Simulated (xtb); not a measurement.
Al₂Br₂Cl₄, singlet, geometry from GFN2-xTB (such geometries of metal compounds can be far from the true shape).

The xtb input:
```
$ xtb mol.xyz --gfn 2 --json

# file mol.xyz
8

Al     1.71715213     0.00333849    -0.11548338
Al    -1.68837501    -0.00361759     0.12500865
Br    -0.02291585     1.78139618    -0.45752693
Cl     2.08897660     0.00004350     1.87081272
Cl     2.81622403     0.01114722    -1.80459514
Br    -0.01360795    -1.78373263    -0.45021681
Cl    -1.77749826     0.00983099     2.14378603
Cl    -3.01360150    -0.01850979    -1.39326023
```

### Question
Estimate the HOMO-LUMO gap that GFN2-xTB (xtb 6.7.1) returns for this input.

### Answer
6.16 eV

### Question
Estimate the partial charges in atom order that GFN2-xTB returns for this input.

### Answer
Al1 0.39, Al2 0.39, Br3 -0.11, Cl4 -0.14, Cl5 -0.14, Br6 -0.11, Cl7 -0.14, Cl8 -0.14

### Question
What total energy does GFN2-xTB give?

### Answer
-28.953694 Ha
